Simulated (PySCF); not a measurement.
A geometry optimisation, step by step.

C9H13F.
Numbering: `[CH2:1]=[CH:2][C:3]1=[CH:4][C@@H:5]([F:6])[C@H:7]([CH2:8][CH3:9])[CH2:10]1` (hydrogens: H11, H12 on C1; H13 on C2; H14 on C4; H15 on C5; H16 on C7; H17, H18 on C8; H19, H20, H21 on C9; H22, H23 on C10)

Method: PySCF, PBE0-D3(BJ)/def2-SVP geometry optimisation, gas phase; density fitting, grid level 1; the optimiser is geomeTRIC in internal coordinates, started from a GFN2-xTB structure with every atom displaced at random (about 0.01 Å). The frame can shift and turn from step to step; on so coarse a grid that alone can change the energy by a few meV, and forces under 0.02 eV/Å are noise.

Step 0: E = -12238.6626 eV, largest atomic force 2.107 eV/Å
```
atom  x, y, z in Å  |  force x, y, z in eV/Å
C1     -3.588   -1.027    0.361   -1.198   0.737  -0.815
C2     -2.991   -0.152   -0.450   -0.292   0.341  -0.554
C3     -1.587    0.129   -0.425    1.951   0.390   0.110
C4     -0.880    0.936   -1.264   -1.849  -0.447   0.328
C5      0.551    0.971   -0.981    0.664   0.611   0.948
F6      1.025    2.283   -0.928    0.010  -0.225  -0.075
C7      0.707    0.279    0.395   -0.386  -0.302  -0.298
C8      1.951   -0.599    0.504   -0.551   0.657   0.818
C9      3.226    0.207    0.492   -0.527  -0.506  -1.269
C10    -0.625   -0.495    0.587    0.552  -0.052  -2.033
H11    -3.094   -1.570    1.117    0.899  -0.781   0.992
H12    -4.664   -1.166    0.297   -0.229  -0.113  -0.019
H13    -3.574    0.408   -1.206    0.086  -0.274   0.284
H14    -1.354    1.501   -2.065    0.100   0.092  -0.244
H15     1.135    0.476   -1.762    0.298  -0.240  -0.318
H16     0.756    1.088    1.155   -0.012  -0.091  -0.283
H17     1.934   -1.323   -0.308    0.038  -0.449  -0.341
H18     1.874   -1.152    1.455    0.061  -0.196  -0.075
H19     3.264    0.886    1.313    0.110   0.797   0.953
H20     3.275    0.786   -0.440    0.183   0.160   0.004
H21     4.074   -0.458    0.523    0.769  -0.322   0.083
H22    -0.475   -1.571    0.328   -0.122   0.301   0.277
H23    -0.993   -0.414    1.575   -0.554  -0.088   1.528
```

Step 1: E = -12238.8579 eV, largest atomic force 0.488 eV/Å
```
atom  x, y, z in Å  |  force x, y, z in eV/Å
C1     -3.631   -1.000    0.486    0.188  -0.287   0.331
C2     -2.995   -0.234   -0.407    0.135   0.034  -0.047
C3     -1.564    0.038   -0.421   -0.336  -0.146  -0.102
C4     -0.929    0.698   -1.404    0.448   0.130   0.144
C5      0.550    0.746   -1.158   -0.137  -0.091  -0.262
F6      1.077    2.001   -1.394    0.053   0.140   0.064
C7      0.701    0.324    0.310    0.066   0.022   0.081
C8      1.979   -0.444    0.618   -0.087  -0.094  -0.204
C9      3.241    0.392    0.515    0.101   0.101   0.203
C10    -0.593   -0.444    0.622   -0.182   0.076   0.430
H11    -3.093   -1.516    1.299   -0.128   0.188  -0.180
H12    -4.706   -1.170    0.429   -0.088   0.006  -0.012
H13    -3.572    0.222   -1.218   -0.011   0.058  -0.021
H14    -1.383    1.132   -2.295   -0.085  -0.015  -0.066
H15     1.094    0.065   -1.851   -0.094   0.012   0.154
H16     0.691    1.279    0.872   -0.026  -0.113  -0.026
H17     2.030   -1.292   -0.094    0.024   0.021   0.132
H18     1.905   -0.892    1.622   -0.007  -0.015   0.029
H19     3.291    1.127    1.341    0.006  -0.090  -0.183
H20     3.280    0.955   -0.428   -0.005   0.019  -0.046
H21     4.141   -0.239    0.571   -0.009   0.049   0.030
H22    -0.437   -1.534    0.532    0.011  -0.033  -0.082
H23    -0.965   -0.286    1.660    0.163   0.030  -0.365
```

Step 2: E = -12238.8729 eV, largest atomic force 0.175 eV/Å
```
atom  x, y, z in Å  |  force x, y, z in eV/Å
C1     -3.589   -1.005    0.512   -0.066  -0.013   0.035
C2     -3.005   -0.241   -0.421    0.112   0.025  -0.014
C3     -1.578    0.042   -0.456    0.145   0.009   0.003
C4     -0.915    0.716   -1.415   -0.075   0.119  -0.096
C5      0.558    0.757   -1.162   -0.094  -0.029   0.023
F6      1.094    2.017   -1.364   -0.005  -0.009  -0.004
C7      0.691    0.313    0.299    0.028  -0.055   0.024
C8      1.966   -0.456    0.620   -0.028   0.022  -0.047
C9      3.228    0.389    0.523    0.010   0.005   0.019
C10    -0.612   -0.449    0.589    0.009  -0.065   0.162
H11    -3.011   -1.467    1.320   -0.032   0.007  -0.048
H12    -4.664   -1.198    0.502    0.002   0.014  -0.005
H13    -3.610    0.209   -1.216    0.004  -0.032   0.006
H14    -1.363    1.158   -2.308   -0.028  -0.017  -0.023
H15     1.103    0.078   -1.849   -0.013   0.020   0.004
H16     0.676    1.258    0.870   -0.015  -0.017   0.033
H17     2.035   -1.315   -0.072   -0.009  -0.007   0.026
H18     1.880   -0.892    1.630    0.020   0.007   0.015
H19     3.260    1.145    1.324   -0.018   0.006  -0.035
H20     3.276    0.930   -0.434    0.006  -0.013  -0.009
H21     4.135   -0.229    0.610   -0.004   0.002   0.018
H22    -0.461   -1.540    0.486    0.003   0.000  -0.025
H23    -0.983   -0.291    1.618    0.047   0.021  -0.063
```

Step 3: E = -12238.8779 eV, largest atomic force 0.167 eV/Å
```
atom  x, y, z in Å  |  force x, y, z in eV/Å
C1     -3.635   -1.003    0.495    0.044   0.113  -0.071
C2     -2.991   -0.252   -0.413   -0.143   0.041  -0.076
C3     -1.566    0.025   -0.438    0.023  -0.026   0.085
C4     -0.920    0.715   -1.398   -0.070  -0.011   0.027
C5      0.551    0.756   -1.150    0.035   0.062   0.078
F6      1.083    2.020   -1.341    0.007  -0.039  -0.023
C7      0.701    0.300    0.308    0.011  -0.032  -0.054
C8      1.985   -0.455    0.623    0.020   0.079   0.029
C9      3.236    0.404    0.499   -0.026  -0.054  -0.081
C10    -0.595   -0.469    0.605    0.030  -0.085  -0.127
H11    -3.108   -1.478    1.324    0.067  -0.079   0.078
H12    -4.716   -1.157    0.442    0.048   0.014  -0.013
H13    -3.571    0.210   -1.220   -0.007  -0.027  -0.019
H14    -1.381    1.155   -2.287    0.019  -0.029   0.040
H15     1.093    0.083   -1.842    0.039  -0.004  -0.067
H16     0.682    1.240    0.885   -0.009   0.032   0.049
H17     2.059   -1.328   -0.049   -0.027  -0.021  -0.035
H18     1.912   -0.873    1.642    0.027   0.018   0.002
H19     3.259    1.186    1.272   -0.027   0.060   0.043
H20     3.275    0.916   -0.475    0.016  -0.026   0.010
H21     4.153   -0.195    0.605    0.001  -0.017   0.013
H22    -0.440   -1.559    0.492   -0.014   0.023   0.004
H23    -0.954   -0.311    1.631   -0.061   0.008   0.107
```

Step 4: E = -12238.8810 eV, largest atomic force 0.153 eV/Å
```
atom  x, y, z in Å  |  force x, y, z in eV/Å
C1     -3.613   -0.998    0.492   -0.123   0.040  -0.070
C2     -2.992   -0.245   -0.427    0.011  -0.079   0.131
C3     -1.566    0.025   -0.435   -0.077   0.063  -0.102
C4     -0.924    0.720   -1.394    0.079  -0.036   0.082
C5      0.547    0.757   -1.145    0.054   0.054   0.015
F6      1.081    2.021   -1.334    0.018  -0.005  -0.001
C7      0.696    0.297    0.313   -0.004   0.010  -0.043
C8      1.981   -0.454    0.628    0.019   0.032   0.023
C9      3.231    0.402    0.491   -0.011  -0.029  -0.049
C10    -0.599   -0.475    0.608    0.002  -0.014  -0.133
H11    -3.071   -1.476    1.311    0.040  -0.015   0.029
H12    -4.692   -1.162    0.452    0.002  -0.015   0.007
H13    -3.575    0.211   -1.235    0.014  -0.014   0.015
H14    -1.387    1.159   -2.282    0.014  -0.014   0.026
H15     1.089    0.089   -1.841    0.019  -0.012  -0.028
H16     0.675    1.236    0.894   -0.015   0.007   0.022
H17     2.052   -1.334   -0.037   -0.024  -0.009  -0.023
H18     1.913   -0.861    1.652    0.022   0.009   0.000
H19     3.250    1.199    1.250   -0.014   0.035   0.017
H20     3.273    0.896   -0.492    0.017  -0.017   0.002
H21     4.147   -0.196    0.611    0.000  -0.005   0.016
H22    -0.445   -1.564    0.490   -0.007   0.012   0.004
H23    -0.961   -0.320    1.635   -0.036   0.003   0.062
```

Step 5: E = -12238.8841 eV, largest atomic force 0.056 eV/Å
```
atom  x, y, z in Å  |  force x, y, z in eV/Å
C1     -3.615   -1.004    0.495    0.020  -0.044   0.028
C2     -2.995   -0.250   -0.422    0.032   0.004  -0.009
C3     -1.569    0.028   -0.438    0.027  -0.002  -0.002
C4     -0.918    0.724   -1.389   -0.018   0.018  -0.048
C5      0.553    0.765   -1.142   -0.002  -0.011   0.012
F6      1.088    2.028   -1.327   -0.010   0.004   0.014
C7      0.695    0.301    0.314   -0.010   0.013   0.026
C8      1.979   -0.449    0.631    0.002  -0.030   0.007
C9      3.232    0.400    0.484    0.006   0.011   0.007
C10    -0.602   -0.476    0.602    0.016   0.028   0.005
H11    -3.065   -1.484    1.310   -0.032   0.026  -0.009
H12    -4.693   -1.174    0.456   -0.017  -0.009   0.005
H13    -3.581    0.198   -1.232   -0.001   0.018   0.000
H14    -1.378    1.165   -2.276   -0.011   0.018  -0.027
H15     1.098    0.100   -1.843   -0.023  -0.004   0.022
H16     0.670    1.239    0.899   -0.018  -0.025  -0.004
H17     2.044   -1.335   -0.028   -0.015   0.007   0.005
H18     1.915   -0.846    1.659    0.016  -0.005   0.000
H19     3.247    1.211    1.230    0.001  -0.005  -0.025
H20     3.282    0.875   -0.507    0.014  -0.005  -0.012
H21     4.144   -0.200    0.620   -0.003   0.010   0.018
H22    -0.448   -1.563    0.480    0.008  -0.011   0.003
H23    -0.970   -0.326    1.631    0.019  -0.007  -0.016
```

Step 6: E = -12238.8861 eV, largest atomic force 0.044 eV/Å
```
atom  x, y, z in Å  |  force x, y, z in eV/Å
C1     -3.617   -1.009    0.494    0.021  -0.014   0.008
C2     -2.993   -0.256   -0.424    0.007   0.008  -0.017
C3     -1.568    0.026   -0.439    0.026  -0.003   0.024
C4     -0.919    0.730   -1.386   -0.038  -0.010  -0.021
C5      0.552    0.772   -1.134    0.019   0.004  -0.001
F6      1.085    2.037   -1.311   -0.008  -0.002   0.004
C7      0.693    0.300    0.319   -0.006   0.015   0.024
C8      1.980   -0.446    0.636    0.004  -0.014   0.004
C9      3.233    0.401    0.473   -0.005   0.007   0.002
C10    -0.601   -0.481    0.600    0.007   0.018  -0.002
H11    -3.072   -1.483    1.316   -0.011   0.009  -0.012
H12    -4.694   -1.181    0.448   -0.008  -0.002   0.005
H13    -3.578    0.191   -1.235   -0.003   0.005  -0.003
H14    -1.379    1.174   -2.272    0.002   0.014  -0.009
H15     1.099    0.111   -1.838   -0.013  -0.003   0.010
H16     0.663    1.234    0.908   -0.010  -0.012  -0.002
H17     2.041   -1.340   -0.013   -0.012   0.007  -0.002
H18     1.922   -0.831    1.669    0.011  -0.004  -0.003
H19     3.244    1.231    1.197    0.000  -0.001  -0.015
H20     3.289    0.850   -0.530    0.009  -0.008  -0.008
H21     4.144   -0.195    0.629    0.000   0.006   0.014
H22    -0.443   -1.567    0.471    0.002  -0.008   0.005
H23    -0.969   -0.337    1.629    0.008  -0.013  -0.007
```

Step 7: E = -12238.8878 eV, largest atomic force 0.033 eV/Å
```
atom  x, y, z in Å  |  force x, y, z in eV/Å
C1     -3.617   -1.023    0.483    0.024   0.010  -0.006
C2     -2.990   -0.267   -0.429   -0.026   0.006  -0.012
C3     -1.566    0.022   -0.436   -0.002  -0.002   0.013
C4     -0.920    0.741   -1.374   -0.018  -0.028  -0.002
C5      0.550    0.785   -1.118    0.017   0.019  -0.010
F6      1.080    2.054   -1.278   -0.006  -0.012  -0.004
C7      0.690    0.301    0.331   -0.002   0.010   0.019
C8      1.981   -0.438    0.647    0.006   0.000   0.004
C9      3.233    0.402    0.447   -0.009   0.004   0.001
C10    -0.599   -0.492    0.599   -0.003   0.012  -0.013
H11    -3.075   -1.491    1.309   -0.007  -0.014   0.007
H12    -4.694   -1.198    0.434    0.010   0.001  -0.002
H13    -3.572    0.180   -1.243    0.002   0.002   0.000
H14    -1.381    1.191   -2.257    0.009   0.009   0.009
H15     1.099    0.132   -1.826    0.001   0.000  -0.001
H16     0.648    1.228    0.929    0.002   0.004  -0.001
H17     2.032   -1.348    0.022   -0.003   0.006  -0.008
H18     1.937   -0.796    1.691    0.003  -0.008  -0.005
H19     3.236    1.273    1.121   -0.002   0.004  -0.002
H20     3.301    0.792   -0.579    0.002  -0.009  -0.002
H21     4.144   -0.182    0.649    0.003   0.002   0.005
H22    -0.435   -1.576    0.457    0.000  -0.002   0.004
H23    -0.970   -0.363    1.629   -0.003  -0.012   0.004
```

Step 8: E = -12238.8879 eV, largest atomic force 0.023 eV/Å
```
atom  x, y, z in Å  |  force x, y, z in eV/Å
C1     -3.615   -1.031    0.479   -0.020   0.000  -0.011
C2     -2.990   -0.270   -0.431    0.011  -0.002   0.008
C3     -1.566    0.021   -0.435    0.003  -0.002   0.006
C4     -0.920    0.744   -1.371   -0.006  -0.014  -0.005
C5      0.550    0.790   -1.113    0.002   0.008  -0.006
F6      1.078    2.059   -1.271   -0.004  -0.006  -0.002
C7      0.689    0.303    0.335    0.000   0.002   0.013
C8      1.981   -0.434    0.651    0.000   0.001   0.002
C9      3.233    0.404    0.441   -0.003   0.004   0.005
C10    -0.599   -0.494    0.599   -0.003   0.007   0.003
H11    -3.079   -1.506    1.305    0.018   0.005  -0.009
H12    -4.692   -1.206    0.425   -0.004  -0.002   0.000
H13    -3.572    0.179   -1.243   -0.002   0.000   0.004
H14    -1.380    1.197   -2.252    0.003   0.007   0.004
H15     1.100    0.138   -1.822    0.001  -0.001   0.002
H16     0.643    1.229    0.935    0.003   0.004  -0.003
H17     2.029   -1.348    0.031    0.001   0.005  -0.006
H18     1.942   -0.785    1.697    0.000  -0.008  -0.003
H19     3.232    1.289    1.097   -0.002   0.002  -0.002
H20     3.306    0.773   -0.593    0.001  -0.005  -0.001
H21     4.143   -0.175    0.659    0.001   0.001   0.003
H22    -0.432   -1.577    0.453    0.002   0.000  -0.001
H23    -0.971   -0.371    1.629   -0.001  -0.006  -0.001
```

**Question.** Summarise the path.

**Answer.** The energy falls by 0.2254 eV from step 0 to step 8; nine tenths of that is first reached at step 2. It falls at every step. The largest force goes from 2.107 to 0.023 eV/Å. Among the bonds C10–H23 changes most, from 1.058 to 1.102 Å; the atoms move by 0.094 Å rms after alignment.

**Question.** Follow the three bonds and two angles with the largest change from start to end.

**Answer.** 
```
step  E above end (eV)  largest force (eV/Å)  C10–H23 (Å)  C1–H11 (Å)  C9–H19 (Å)  H22–C10–H23 (°)  C3–C4–H14 (°)
   0            0.2254                 2.107        1.058       1.054       1.066            109.7          122.4
   1            0.0300                 0.488        1.115       1.102       1.107            105.2          126.6
   2            0.0150                 0.175        1.104       1.095       1.102            105.9          125.7
   3            0.0100                 0.167        1.098       1.090       1.099            106.5          125.7
   4            0.0069                 0.153        1.100       1.092       1.100            106.6          125.7
   5            0.0039                 0.056        1.103       1.095       1.102            106.5          125.4
   6            0.0019                 0.044        1.102       1.094       1.102            106.5          125.4
   7            0.0001                 0.033        1.102       1.093       1.101            106.5          125.5
   8            0.0000                 0.023        1.102       1.094       1.101            106.5          125.5
```

The cost below is that of the whole optimisation. The run took 4.2 min wall on Intel Xeon Platinum 8259CL at 2.50 GHz, one thread, no GPU, shared host, and the process peaked at 0.91 GiB of memory.
